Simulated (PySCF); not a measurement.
**Hs⁹⁷⁺: ionisation energy**

Hs⁹⁷⁺ [Ne] 3s1 [3s1/2^1, M_J = 1/2] → Hs⁹⁸⁺ [Ne], as a difference of total energies. Computed with PySCF 2.14 in an uncontracted even-tempered set (17 s from 48 bohr⁻², ratio 2.4; 15 p from 63 bohr⁻², ratio 2.4; 4 d from 200 bohr⁻², ratio 2.6; 4 f from 300 bohr⁻², ratio 2.6), with the two-component X2C-1e Hamiltonian. Correlated levels: 1s2 frozen; the 44 highest virtual spinors dropped. "Screened" scales the spin-orbit matrix elements by Boettger's factors to mimic the two-electron term; Breit and QED terms are absent.

```
                    method  ionisation energy (eV)
           GHF (spin-free)                 18472.9
          GMP2 (spin-free)                 18474.0
 GHF (screened spin-orbit)                 18464.4
GMP2 (screened spin-orbit)                 18465.4
```

Breit and QED terms and the two-electron picture change are absent.

For comparison: 18400 ± 400 eV (theoretical estimate listed by NIST; NIST Atomic Spectra Database, ionization energies).
